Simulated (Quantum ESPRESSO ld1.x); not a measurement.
Input (ld1.x (Quantum ESPRESSO 7.5)):

```
 &input
    zed=84.0,
    iswitch=1,
    rel=1,
    lsd=1,
    dft='SLA-NOC',
    config='[Xe] 4f14 5d9.5 6s2 6p0.5 7s0 5f0',
    verbosity='high',
    prefix='ld1',
    max_out_wfc=37,
    file_charge='ld1.rho',
 /
```

Command: `OMP_NUM_THREADS=1 ld1.x < ld1.in > ld1.out`

Output:

```
     Program LD1 v.7.5 starts

     --------------------------- All-electron run ----------------------------

     scalar relativistic calculation

     atomic number is 84.00
     dft =SLA-NOC   lsd =1 sic =0 latt =0  beta=0.20 tr2=1.0E-14
     Exchange-correlation= SLA-NOC
                           (   1   0   0   0   0   0   0)
     mesh =2131 r(mesh) = 100.40211 a.u. xmin = -8.00 dx = 0.00800
     1 Ry =  13.60569312 eV, c = 137.03599908

     n l     nl                  e(Ry)          e(Ha)          e(eV)
     1 0     1S 1( 1.00)   -6854.487053880   -3427.243526940 -93260.0473706
     2 0     2S 1( 1.00)   -1239.755083089    -619.877541545 -16867.7272082
     2 1     2P 1( 3.00)   -1058.086931899    -529.043465950 -14396.0060929
     3 0     3S 1( 1.00)    -303.230629224    -151.615314612  -4125.6628867
     3 1     3P 1( 3.00)    -251.535746036    -125.767873018  -3422.3181700
     4 0     4S 1( 1.00)     -72.865296724     -36.432648362   -991.3828665
     4 1     4P 1( 3.00)     -55.932307484     -27.966153742   -760.9978113
     3 2     3D 1( 5.00)    -200.416819517    -100.208409759  -2726.8097430
     5 0     5S 1( 1.00)     -15.768041416      -7.884020708   -214.5351327
     5 1     5P 1( 3.00)     -10.912255450      -5.456127725   -148.4687989
     4 2     4D 1( 5.00)     -36.847044094     -18.423522047   -501.3295744
     4 3     4F 1( 7.00)     -15.880199113      -7.940099556   -216.0611159
     5 2     5D 1( 5.00)      -5.496204322      -2.748102161    -74.7796693
     6 0     6S 1( 1.00)      -4.016630929      -2.008315465    -54.6490478
     6 1     6P 1( 0.50)      -2.932115679      -1.466057839    -39.8934661
     7 0     7S 1( 0.00)      -1.706619636      -0.853309818    -23.2197430
     5 3     5F 1( 0.00)      -1.533814455      -0.766907227    -20.8686088
     1 0     1S 2( 1.00)   -6854.485885254   -3427.242942627 -93260.0314707
     2 0     2S 2( 1.00)   -1239.750092458    -619.875046229 -16867.6593072
     2 1     2P 2( 3.00)   -1058.082333565    -529.041166782 -14395.9435293
     3 0     3S 2( 1.00)    -303.227507735    -151.613753868  -4125.6204167
     3 1     3P 2( 3.00)    -251.532428280    -125.766214140  -3422.2730297
     4 0     4S 2( 1.00)     -72.859416753     -36.429708376   -991.3028655
     4 1     4P 2( 3.00)     -55.926271071     -27.963135535   -760.9156817
     3 2     3D 2( 5.00)    -200.412572217    -100.206286108  -2726.7519556
     5 0     5S 2( 1.00)     -15.738714258      -7.869357129   -214.1361163
     5 1     5P 2( 3.00)     -10.878473584      -5.439236792   -148.0091732
     4 2     4D 2( 5.00)     -36.840040466     -18.420020233   -501.2342852
     4 3     4F 2( 7.00)     -15.871925087      -7.935962544   -215.9485420
     5 2     5D 2( 4.50)      -5.455921839      -2.727960919    -74.2315982
     6 0     6S 2( 1.00)      -3.959611308      -1.979805654    -53.8732563
     6 1     6P 2( 0.00)      -2.869623853      -1.434811927    -39.0432215
     7 0     7S 2( 0.00)      -1.661875529      -0.830937764    -22.6109685
     5 3     5F 2( 0.00)      -1.475690749      -0.737845374    -20.0777955

     final scf error:  8.0E-15 reached in  23 iterations

     Etot =  -44337.020426 Ry,  -22168.510213 Ha, -603235.893907 eV
     Total magnetization:    1.00 Bohr mag.

     Ekin =   50499.581669 Ry,   25249.790834 Ha,  687081.811022 eV
     Encl = -110778.503425 Ry,  -55389.251713 Ha,-1507218.322230 eV
     Eh   =   16703.854699 Ry,    8351.927349 Ha,  227267.521004 eV
     Exc  =    -761.953368 Ry,    -380.976684 Ha,  -10366.903704 eV

     normalization and overlap integrals

     s(1S/1S) =  1.000000  <r> =   0.0155  <r2> =    0.0003  r(max) =   0.0095
     s(1S/2S) = -0.043258
     s(1S/3S) = -0.018970
     s(1S/4S) = -0.009489
     s(1S/5S) = -0.004477
     s(1S/6S) = -0.001865
     s(1S/7S) = -0.000995
     s(2S/2S) =  1.000000  <r> =   0.0654  <r2> =    0.0051  r(max) =   0.0553
     s(2S/3S) = -0.012309
     s(2S/4S) = -0.005861
     s(2S/5S) = -0.002735
     s(2S/6S) = -0.001137
     s(2S/7S) = -0.000606
     s(2P/2P) =  1.000000  <r> =   0.0597  <r2> =    0.0044  r(max) =   0.0464
     s(2P/3P) = -0.009504
     s(2P/4P) = -0.004297
     s(2P/5P) = -0.001882
     s(2P/6P) = -0.000736
     s(3S/3S) =  1.000000  <r> =   0.1688  <r2> =    0.0326  r(max) =   0.1565
     s(3S/4S) = -0.004306
     s(3S/5S) = -0.001937
     s(3S/6S) = -0.000799
     s(3S/7S) = -0.000426
     s(3P/3P) =  1.000000  <r> =   0.1712  <r2> =    0.0340  r(max) =   0.1565
     s(3P/4P) = -0.003587
     s(3P/5P) = -0.001515
     s(3P/6P) = -0.000589
     s(4S/4S) =  1.000000  <r> =   0.3703  <r2> =    0.1547  r(max) =   0.3483
     s(4S/5S) = -0.001384
     s(4S/6S) = -0.000559
     s(4S/7S) = -0.000297
     s(4P/4P) =  1.000000  <r> =   0.3957  <r2> =    0.1779  r(max) =   0.3713
     s(4P/5P) = -0.001102
     s(4P/6P) = -0.000420
     s(3D/3D) =  1.000000  <r> =   0.1552  <r2> =    0.0282  r(max) =   0.1271
     s(3D/4D) = -0.002631
     s(3D/5D) = -0.000921
     s(5S/5S) =  1.000000  <r> =   0.8073  <r2> =    0.7294  r(max) =   0.7506
     s(5S/6S) = -0.000344
     s(5S/7S) = -0.000180
     s(5P/5P) =  1.000000  <r> =   0.9171  <r2> =    0.9464  r(max) =   0.8396
     s(5P/6P) = -0.000249
     s(4D/4D) =  1.000000  <r> =   0.4145  <r2> =    0.1982  r(max) =   0.3743
     s(4D/5D) = -0.000739
     s(4F/4F) =  1.000000  <r> =   0.4290  <r2> =    0.2190  r(max) =   0.3346
     s(4F/5F) = -0.000217
     s(5D/5D) =  1.000000  <r> =   1.1504  <r2> =    1.5146  r(max) =   0.9932
     s(6S/6S) =  1.000000  <r> =   1.8708  <r2> =    3.8958  r(max) =   1.7112
     s(6S/7S) = -0.000092
     s(6P/6P) =  1.000000  <r> =   2.2427  <r2> =    5.6031  r(max) =   2.0405
     s(7S/7S) =  1.000000  <r> =   3.7496  <r2> =   15.6080  r(max) =   3.6298
     s(5F/5F) =  1.000000  <r> =   2.4836  <r2> =    7.2671  r(max) =   2.0242
     s(1S/1S) =  1.000000  <r> =   0.0155  <r2> =    0.0003  r(max) =   0.0095
     s(1S/2S) = -0.043258
     s(1S/3S) = -0.018970
     s(1S/4S) = -0.009488
     s(1S/5S) = -0.004480
     s(1S/6S) = -0.001872
     s(1S/7S) = -0.000976
     s(2S/2S) =  1.000000  <r> =   0.0654  <r2> =    0.0051  r(max) =   0.0553
     s(2S/3S) = -0.012309
     s(2S/4S) = -0.005861
     s(2S/5S) = -0.002737
     s(2S/6S) = -0.001141
     s(2S/7S) = -0.000595
     s(2P/2P) =  1.000000  <r> =   0.0597  <r2> =    0.0044  r(max) =   0.0464
     s(2P/3P) = -0.009504
     s(2P/4P) = -0.004297
     s(2P/5P) = -0.001883
     s(2P/6P) = -0.000738
     s(3S/3S) =  1.000000  <r> =   0.1688  <r2> =    0.0326  r(max) =   0.1565
     s(3S/4S) = -0.004306
     s(3S/5S) = -0.001938
     s(3S/6S) = -0.000803
     s(3S/7S) = -0.000418
     s(3P/3P) =  1.000000  <r> =   0.1712  <r2> =    0.0340  r(max) =   0.1565
     s(3P/4P) = -0.003587
     s(3P/5P) = -0.001516
     s(3P/6P) = -0.000591
     s(4S/4S) =  1.000000  <r> =   0.3703  <r2> =    0.1547  r(max) =   0.3483
     s(4S/5S) = -0.001385
     s(4S/6S) = -0.000561
     s(4S/7S) = -0.000291
     s(4P/4P) =  1.000000  <r> =   0.3957  <r2> =    0.1778  r(max) =   0.3713
     s(4P/5P) = -0.001103
     s(4P/6P) = -0.000422
     s(3D/3D) =  1.000000  <r> =   0.1552  <r2> =    0.0282  r(max) =   0.1271
     s(3D/4D) = -0.002631
     s(3D/5D) = -0.000922
     s(5S/5S) =  1.000000  <r> =   0.8069  <r2> =    0.7288  r(max) =   0.7506
     s(5S/6S) = -0.000346
     s(5S/7S) = -0.000177
     s(5P/5P) =  1.000000  <r> =   0.9166  <r2> =    0.9453  r(max) =   0.8396
     s(5P/6P) = -0.000250
     s(4D/4D) =  1.000000  <r> =   0.4145  <r2> =    0.1981  r(max) =   0.3743
     s(4D/5D) = -0.000741
     s(4F/4F) =  1.000000  <r> =   0.4289  <r2> =    0.2188  r(max) =   0.3346
     s(4F/5F) = -0.000218
     s(5D/5D) =  1.000000  <r> =   1.1486  <r2> =    1.5095  r(max) =   0.9932
     s(6S/6S) =  1.000000  <r> =   1.8667  <r2> =    3.8798  r(max) =   1.7112
     s(6S/7S) = -0.000090
     s(6P/6P) =  1.000000  <r> =   2.2412  <r2> =    5.5999  r(max) =   2.0405
     s(7S/7S) =  1.000000  <r> =   3.7938  <r2> =   15.9741  r(max) =   3.6590
     s(5F/5F) =  1.000000  <r> =   2.4976  <r2> =    7.3819  r(max) =   2.0081

     ------------------------ End of All-electron run ------------------------
```

Run on one thread of a shared host, so times are rough (Intel(R) Xeon(R) Processor @ 2.60GHz): 0.95 s of CPU time, 0.99 s wall, 23 iterations on 2131 mesh points.
